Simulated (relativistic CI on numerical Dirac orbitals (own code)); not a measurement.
Cf2+: 6s photoemission

Computed with this model: Dirac-Coulomb-Breit CI, separate exchange-only KLI orbitals for each configuration, model QED, multiplet model of photoemission in the sudden approximation, unscaled Slater integrals; configurations [Rn] 5f10 → [Xe] 4f14 5d10 5f10 6s 6p6; 300 K; Lorentzian 1.4 eV and Gaussian 0.6 eV FWHM. Energies are those of the free ion, without screening or charge transfer. The energies are binding energies and can lie tens of eV above those of solids. Without intra-shell correlation the exchange splitting of an s hole comes out too large, often by half or more. S is read from ⟨S²⟩ = S(S + 1).

Computed curve for free ion, scaled to 100 at the maximum (points under 2 are left out and the grid is thinned):

| Energy (eV) | Intensity |
| --- | --- |
| 71.4 | 2.1 |
| 71.6 | 2.2 |
| 72.0 | 2.5 |
| 72.2 | 2.7 |
| 72.4 | 3.0 |
| 72.6 | 3.2 |
| 73.0 | 3.8 |
| 73.2 | 4.1 |
| 73.4 | 4.6 |
| 73.6 | 5.0 |
| 74.0 | 6.3 |
| 74.2 | 7.1 |
| 74.4 | 8.0 |
| 74.8 | 10.7 |
| 75.0 | 12.5 |
| 75.2 | 14.9 |
| 75.4 | 18.0 |
| 75.8 | 27.8 |
| 76.0 | 35.5 |
| 76.2 | 45.9 |
| 76.4 | 59.2 |
| 76.8 | 89.1 |
| 77.0 | 98.6 |
| 77.2 | 100.0 |
| 77.6 | 83.4 |
| 77.8 | 71.8 |
| 78.0 | 60.8 |
| 78.2 | 50.6 |
| 78.6 | 34.6 |
| 78.8 | 29.3 |
| 79.0 | 25.8 |
| 79.2 | 23.7 |
| 79.6 | 23.8 |
| 79.8 | 25.8 |
| 80.0 | 29.0 |
| 80.2 | 32.9 |
| 80.6 | 39.7 |
| 80.8 | 41.5 |
| 81.0 | 42.9 |
| 81.4 | 47.1 |
| 81.6 | 48.6 |
| 81.8 | 47.6 |
| 82.0 | 43.4 |
| 82.4 | 30.2 |
| 82.6 | 24.1 |
| 82.8 | 19.2 |
| 83.0 | 15.5 |
| 83.4 | 10.6 |
| 83.6 | 9.1 |
| 83.8 | 7.8 |
| 84.2 | 6.0 |
| 84.4 | 5.3 |
| 84.6 | 4.7 |
| 84.8 | 4.2 |
| 85.2 | 3.4 |
| 85.4 | 3.1 |
| 85.6 | 2.8 |
| 85.8 | 2.6 |
| 86.2 | 2.2 |
| 86.4 | 2.1 |

The ground state has S = 1.84, and the centroid lies at 78.72 eV.
